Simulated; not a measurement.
Results of a calculation; reference values are marked as such.
U XXXVII, configuration [Kr] 4d10 4f10 (the NIST ground configuration).

Level of theory: scalar-relativistic Kohn-Sham, PBEsol, spin-polarised, spherical densities, finite nucleus; open shells are filled with parallel spins first (spin-orbit coupling, left out, can overturn this in heavy ions); Fermi nuclear charge, rms radius 5.8571 fm (a radial shooting solver on a logarithmic mesh with Libxc functionals).

Energy parts (hartree):
part                       energy
total                 -27272.5623
kinetic                32128.0469
electron-nucleus      -66400.9900
Hartree                 7415.5074
exchange-correlation    -415.1266

Orbitals (lengths in bohr, moments of r in powers of bohr; r(max) is where P^2 peaks; r(90%) holds 90 % of the orbital's charge):
\begin{tabular}{lrrrrr}
orbital & occ. & eigenvalue (hartree) & r(90%) & <1/r> & r(max) \\ \hline
1s down & 1 & -4305.364 & 0.0253 & 122.5 & 0.008134 \\
1s up & 1 & -4305.363 & 0.0253 & 122.5 & 0.008134 \\
2s up & 1 & -842.6584 & 0.0896 & 28.89 & 0.04833 \\
2s down & 1 & -842.6488 & 0.0896 & 28.89 & 0.04833 \\
2p up & 3 & -708.5672 & 0.0873 & 24.16 & 0.04126 \\
2p down & 3 & -708.5586 & 0.0873 & 24.16 & 0.04126 \\
3s up & 1 & -246.5391 & 0.217 & 10.68 & 0.1366 \\
3s down & 1 & -246.3369 & 0.217 & 10.69 & 0.1366 \\
3p up & 3 & -209.2289 & 0.227 & 9.347 & 0.1393 \\
3p down & 3 & -209.0155 & 0.227 & 9.354 & 0.1392 \\
3d up & 5 & -176.8789 & 0.213 & 8.673 & 0.1138 \\
3d down & 5 & -176.7123 & 0.213 & 8.680 & 0.1137 \\
4s up & 1 & -94.10862 & 0.446 & 4.783 & 0.3008 \\
4s down & 1 & -93.81908 & 0.446 & 4.777 & 0.3009 \\
4p up & 3 & -81.49025 & 0.479 & 4.249 & 0.3197 \\
4p down & 3 & -81.22050 & 0.480 & 4.243 & 0.3198 \\
4d up & 5 & -68.98681 & 0.499 & 3.891 & 0.3197 \\
4d down & 5 & -68.71984 & 0.499 & 3.884 & 0.3199 \\
4f up & 7 & -56.18758 & 0.490 & 3.604 & 0.2713 \\
4f down & 3 & -55.88053 & 0.491 & 3.598 & 0.2717 \\
\end{tabular}

The highest occupied level is 4f down at -1520.6 eV. Summed over all electrons, <r^2> = 3.968 bohr^2, which gives a Langevin (diamagnetic) susceptibility term of -3.14 x 10^-6 cm^3/mol. The spin density at the nucleus is -73.0 e/bohr^3 (1s 0.1, 2s -17.4, 3s -135.8, 4s 80.0). Spin moment in Bohr magnetons: 4. For comparison, the ionisation energy in NIST's Atomic Spectra Database is 1520 eV (theoretical). In exact Kohn-Sham theory the highest level is minus the ionisation energy; the functional's error, spin-orbit coupling or QED terms that a run lacks, the filling of open shells and the uncertainty of a tabulated value can all part the two.

Time and hardware: the run behind this needed 0.22 s of wall time on one thread (processor not recorded).
